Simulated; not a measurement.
One composition, many first guesses: [CF2]+. Multiplicity 2 throughout.

Level of theory: PBE/def2-TZVP, unrestricted.

```json
[
 {"": "A", "start": "bent 150", "first stationary point": "minimum", "final structure": "same bonds, bent, 125°", "point group": "C2v", "ΔE (kcal/mol)": "0.0"},
 {"": "B", "start": "bent 120", "first stationary point": "minimum", "final structure": "same bonds, bent, 125°", "point group": "C2v", "ΔE (kcal/mol)": "0.0"},
 {"": "C", "start": "bent 90", "first stationary point": "minimum", "final structure": "same bonds, bent, 125°", "point group": "C2v", "ΔE (kcal/mol)": "0.0"},
 {"": "D", "start": "linear", "first stationary point": "first-order saddle (D∞h; linear; against the end: sorted bond angles differing by up to 55°)", "final structure": "same bonds, bent, 125°", "point group": "C2v", "ΔE (kcal/mol)": "0.0"}
]
```

A symmetric start tends to keep its symmetry and may stop on a saddle point; such points were followed down their imaginary modes. ΔE is the electronic energy of the final structure above the lowest one found. Bonds are judged by distance (1.2 times the sum of covalent radii, 1.32 for bridging hydrogen, 1.5 where pieces are held stiffly; atoms across a flat four-ring of two O, N, S or halogen bridges, and doubly bridged s-block atoms, are not joined). A few starts can't show that the lowest structure is among them.
D: Runs at its linear first point give bends that are not degenerate, as for one component of a Π or Δ state.
